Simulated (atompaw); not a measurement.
# Pseudopotential generation for Pr (Z = 59): PAW (atompaw), PBE, scalar-relativistic.

Pr, PAW, made with atompaw 4.2.0.5 (PBE, scalar-relativistic). Core [Kr] 4d10, reference 4f3 5s2 5p6 5d0 6s1 6p0 (charge +1). Waves: 5s (bound): rc 2.35 bohr; 6s (bound): rc 3.00 bohr; 5p (bound): rc 2.95 bohr; 6p (bound, empty): rc 3.00 bohr; 5d (bound, empty): rc 3.00 bohr; 5d channel at -0.2 Ry: rc 3.00 bohr; 4f (bound): rc 1.15 bohr; 4f channel at 3.05 Ry: rc 1.15 bohr. Local part: ultrasoft scheme with l = 4 at 0.5 Ry, radius 2.15 bohr. Core correction: smooth core density matched at 2.50 bohr. Augmentation charge: sinc compensation charge, radius 2.55 bohr; PAW radius 3.00 bohr; waves and projectors: custom rrkj vanderbiltortho.

Task: Does this generation succeed?

Result: No. atompaw 4.2.0.5 stopped with "atompaw: The overlap operator has at least one negative eigenvalue!": the overlap operator built from these waves and projectors is not positive definite.

Timing: the atompaw run behind this lasted 39 s of wall time on one thread (processor not recorded).
